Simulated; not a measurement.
Reactions of `C[Si](C)(Cl)Cl`.

Isolated molecules relaxed with PBE0-D4/def2-TZVP; ΔE leaves out vibrations. CBS: MP2 limit from def2 TZ/QZ plus the TZ coupled-cluster correction, frozen cores. This one scheme is used for every species, atoms too. Functionals use def2-TZVPP. Open shells (•) are unrestricted, without spin–orbit coupling. Spin–orbit coupling would lower the free atoms: a little for C, Cl, Si. def2 core potentials past Kr. Bonds to I, In, Se are less sure, by a few kJ/mol each and by 10 to 20 or more in all where they break to atoms, as the def2 sets lack core-valence functions. Scalar relativity is left out up to krypton. One conformer a species, not always the lowest. Close contacts that the SMILES don't draw, and that count in the energies: Cl···B 2.18 Å in `[AlH2][BH]CCl`.

```csv
reaction,CCSD/CBS(def2) (kJ/mol),PBE0-D4 (kJ/mol)
`C[Si](C)(Cl)Cl` + `[SeH][InH2]` → `C[Se][InH2]` + `C[SiH](Cl)Cl`,68,70
`C[Si](C)(Cl)Cl` → Cl• + `C[Si](C)Cl`•,483,479
`C[Si](C)(Cl)Cl` + `[NH2][In]([Cl])[Cl]` → `C[NH][In]([Cl])[Cl]` + `C[SiH](Cl)Cl`,97,99
`C[Si](C)(Cl)Cl` + HI → `C[Si](Cl)(Cl)I` + CH₄,-78,-79
`C[Si](C)(Cl)Cl` + `[AlH2][BH]CCl` → `C[Si](Cl)(Cl)Cl` + `CC[BH][AlH2]`,-103,-95
`C[Si](C)(Cl)Cl` + H₂O → `C[Si](C)(O)Cl` + HCl,-1,4
`C[Si](C)(Cl)Cl` → `C[SiH](Cl)Cl` + `[CH2]` (triplet),479,489
`C[Si](C)(Cl)Cl` + `C#N` → `C[Si](Cl)(Cl)C#N` + CH₄,-25,-27
`C[Si](C)(Cl)Cl` + SiH₄ → `C[Si](C)([SiH3])Cl` + HCl,114,103
`C[Si](C)(Cl)Cl` → 2 C• + 2 Cl• + 6 H• + Si•,4016,4077
```

(1) Give the CCSD(T)/CBS values in the same order. (An estimate is asked.)

Largest T1 diagnostic: 0.014, for `C#N`.

## Answers

(1) The calculation gave: 67, 493, 98, -80, -98, 1, 491, -26, 112, 4067 kJ/mol.

Wall times of runs on species here (2 to 14 atoms): PBE0-D4/def2-TZVPP single point (21 runs), 0.2 to 14 s each on 2 to 4 threads, plus one NVIDIA H100 GPU for one of the runs; PBE0-D4/def2-TZVP vibrational analysis (20 runs), 0.8 s to 7.5 min each on 2 to 4 threads, plus one NVIDIA H100 GPU for one of the runs. They ran on various AMD EPYC, Arm Neoverse and Intel Xeon processors (where recorded). Some hosts and some GPUs were shared with other jobs. The program was a development build.
